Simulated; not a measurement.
Reactions of `CS[SiH2][SeH]`.

Gas-phase electronic energies from the program, PBE0-D4/def2-TZVP geometries. CCSD(T)/CBS adds triple-zeta CCSD(T) − MP2 to the extrapolated MP2 energy (def2 sets, frozen cores). This one scheme is used for every species. Functionals use def2-TZVPP. Triplets are unrestricted, without spin–orbit coupling. Elements past krypton have def2 core potentials. For I, Se, Sn outer-core shells are correlated without core-valence functions, which leaves a few kJ/mol of doubt a bond. Scalar relativity is left out up to krypton. Each species was taken in one conformer, which may not be the lowest.

| reaction | ωB97M-V (kcal/mol) | MP2/CBS(def2) (kcal/mol) |
| --- | --- | --- |
| `CS[SiH2][SeH]` + H₂S → `S[SiH2][SeH]` + CH₃SH | 0.9 | 1.5 |
| `CS[SiH2][SeH]` → `C[Se][SiH2]S` | -2.2 | -2.6 |
| `CS[SiH2][SeH]` + H₂ → `CS[SiH3]` + H₂Se | 10.9 | 14.9 |
| `CS[SiH2][SeH]` → `[CH2]` (triplet) + `S[SiH2][SeH]` | 102.4 | 105.6 |
| `CS[SiH2][SeH]` + HI → `CS[SiH2]I` + H₂Se | -6.1 | -7.6 |
| `CS[SiH2][SeH]` + silanol → `CS[SiH2]O[SiH3]` + H₂Se | -12.9 | -11.2 |
| `CS[SiH2][SeH]` + `N=C[SiH3]` → `[SiH3][SiH2][SeH]` + `CSC=N` | 10.6 | 11.2 |
| `CS[SiH2][SeH]` + `[SnH4]` → `[SeH][SnH3]` + `CS[SiH3]` | -1.8 | -3.1 |
| `CS[SiH2][SeH]` + `CCCO` → `CC[SiH2]SC` + `OC[SeH]` | 18.3 | 19.7 |
| `CS[SiH2][SeH]` + `FCO[SiH2][SiH3]` → `FCO[SiH2][SeH]` + `CS[SiH2][SiH3]` | -3.3 | -3.5 |

Task: Give the CCSD(T)/CBS values in the same order. (An estimate is asked.)

Result: the program gave: 1.2, -2.4, 12.1, 102.0, -6.5, -12.3, 10.5, -3.1, 19.3, -3.4 kcal/mol.

Largest T1 diagnostic: 0.013, for `[SnH4]`.

Wall times of runs on species here (2 to 15 atoms): PBE0-D4/def2-TZVPP single point (24 runs), 0.05 to 4.9 s each on 2 to 4 threads, plus one NVIDIA H100 GPU for one of the runs; PBE0-D4/def2-TZVP vibrational analysis (17 runs), 0.15 s to 3 min each on 2 to 4 threads. They ran on various AMD EPYC, Arm Neoverse and Intel Xeon processors (where recorded). Some hosts and some GPUs were shared, and the program was a development build.
